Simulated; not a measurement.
A set of 12 reactions (ligand exchange), with CCSD(T)/CBS values in kJ/mol:

| reaction | ΔE |
| --- | --- |
| `BCC(F)S` + `F[SiH2]N[SiH3]` → `BN([SiH3])[SiH2]F` + `CC(F)S` | -112.3 |
| `CC(S)N[SiH3]` + `[OH][Zn][O][SiH3]` → `[SiH3][O][Zn][O][SiH3]` + `CC(N)S` | -52.0 |
| `C#[C][SnH]([Cl])[Cl]` + CH₃NH₂ → `C[NH][SnH]([Cl])[Cl]` + `C#C` | 4.3 |
| `[F][GeH2][CH2][SiH3]` + `OC([SiH3])S` → `[SiH3]OC([SiH3])S` + `[CH3][GeH2][F]` | -98.8 |
| `NB(Cl)O[SiH3]` + `F[SiH](F)S` → `F[SiH](F)S[SiH3]` + `NB(O)Cl` | 18.8 |
| `[NH2][InH2]` + `N=C=O` → `O=C=[N][InH2]` + NH₃ | -61.7 |
| `C[SiH](C)[AlH2]` + HI → `C[SiH](C)I` + `[AlH3]` | -108.6 |
| `CB(Cl)B[SiH3]` + `N=C=CN` → `N=C=CNB[SiH3]` + `CBCl` | -160.5 |
| `CO[SiH2]CS` + `[NH2][GeH3]` → `CO[SiH2][NH][GeH3]` + CH₃SH | -74.0 |
| `OC[SiH](O)[SiH3]` + `C#C[SiH2]S` → `C#C[SiH2]S[SiH3]` + `OC[SiH2]O` | -71.5 |
| `F[Si](Cl)(O[SiH3])O[SiH3]` + `N=C[SeH]` → `[SiH3]/N=C\[SeH]` + `O[Si](F)(Cl)O[SiH3]` | 62.2 |
| `[OH][GeH2][SeH]` + NH₃ → `[NH2][GeH2][OH]` + H₂Se | 57.5 |

Program: an electronic-structure code. Geometries: PBE0-D4/def2-TZVP. ΔE: electronic, gas phase. CBS: MP2 limit from def2 TZ/QZ plus the TZ coupled-cluster correction, frozen cores. This one scheme is used for every species. DFT in def2-TZVPP. B3LYP here is the variant with VWN-RPA as its local correlation; programs differ in this. Elements past krypton have def2 core potentials. For Ge, I, In, Se, Sn outer-core shells are correlated without core-valence functions, which leaves a few kJ/mol of doubt a bond. Scalar relativity is left out up to krypton. Each species was taken in one conformer, which may not be the lowest. Close contacts that the SMILES don't draw, and that count in the energies: S···B 2.15 Å in `BCC(F)S`.

Task: Give the mean, mean absolute and largest difference (level minus CCSD(T)/CBS, kJ/mol) for: r2SCAN-D4, PBE0-D4, B3LYP-D4, ωB97X-V, ωB97M-V, B2PLYP, PBE, r2SCAN, PBE0, MP2/def2-TZVPP, CCSD(T)/def2-TZVPP, HF/def2-QZVPP, SCS-MP2/def2-QZVPP, MP2/CBS(def2). (Best estimate.)

Result: the program gave:
```csv
level,mean,mean absolute,largest
r2SCAN-D4,2.3,4.7,11.9
PBE0-D4,4.4,7.4,16.0
B3LYP-D4,0.6,3.4,-7.2
ωB97X-V,1.5,2.1,4.6
ωB97M-V,0.6,1.7,3.7
B2PLYP,-0.4,3.1,-5.7
PBE,7.0,11.7,22.5
r2SCAN,2.3,4.6,12.0
PBE0,4.8,7.6,16.2
MP2/def2-TZVPP,-2.0,4.1,-9.1
CCSD(T)/def2-TZVPP,1.1,2.6,9.2
HF/def2-QZVPP,-6.2,15.4,-40.2
SCS-MP2/def2-QZVPP,-2.8,4.7,-9.0
MP2/CBS(def2),-3.1,4.9,-17.5
```

The largest T1 diagnostic in the set is 0.018, for `N=C=O` (customary mark 0.02).

CCSD(T)/CBS is a level of theory with its own doubt, and the functionals carry their triple-zeta basis error, so these figures describe this set and don't rank the functionals.

Wall times of runs on species here (2 to 14 atoms): PBE0-D4/def2-TZVPP single point (47 runs), 0.35 to 15 s each on 2 to 4 threads, plus one NVIDIA H100 GPU for 4 of the runs; B97M-V/def2-TZVPP single point (33 runs), 0.85 to 17 s each on 2 to 4 threads, plus one NVIDIA H100 GPU for one of the runs; MP2/def2-QZVPP single point (37 runs), 2.7 to 46 s each on 2 to 4 threads, plus one NVIDIA H100 GPU for 3 of the runs; PBE0-D4/def2-TZVP vibrational analysis (33 runs), 3.6 s to 4.3 min each on 2 to 4 threads, plus one NVIDIA H100 GPU for 2 of the runs. They ran on various AMD EPYC, Arm Neoverse and Intel Xeon processors (where recorded). Some hosts and some GPUs were shared with other jobs. The program was a development build.
